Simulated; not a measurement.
The numbers below are computed, except where a source is named.
Species: Cd V. Configuration: [Ar] 3d10 4s2 4p4 4d8 4f2 (not the ground configuration). Code: a radial shooting solver on a logarithmic mesh with Libxc functionals. Model: scalar-relativistic Kohn-Sham, LDA (Slater exchange, Perdew-Wang correlation), spin-polarised, spherical densities, finite nucleus; open shells are filled with parallel spins first (spin-orbit coupling, left out, can overturn this in heavy ions); Fermi nuclear charge, rms radius 4.6087 fm.

X-ray form factor f0, the Fourier transform of the density (f0(0) = 44):

| sin(theta)/lambda (1/angstrom) | f0 (electrons) |
|---|---|
| 0.05 | 43.458 |
| 0.1 | 41.984 |
| 0.15 | 39.915 |
| 0.2 | 37.564 |
| 0.25 | 35.132 |
| 0.3 | 32.744 |
| 0.4 | 28.394 |
| 0.5 | 24.867 |
| 0.6 | 22.165 |
| 0.8 | 18.421 |
| 1 | 15.642 |
| 1.25 | 12.605 |
| 1.5 | 10.057 |
| 2 | 6.867 |

Timing: the calculation behind this took 0.18 s on one thread (processor not recorded).
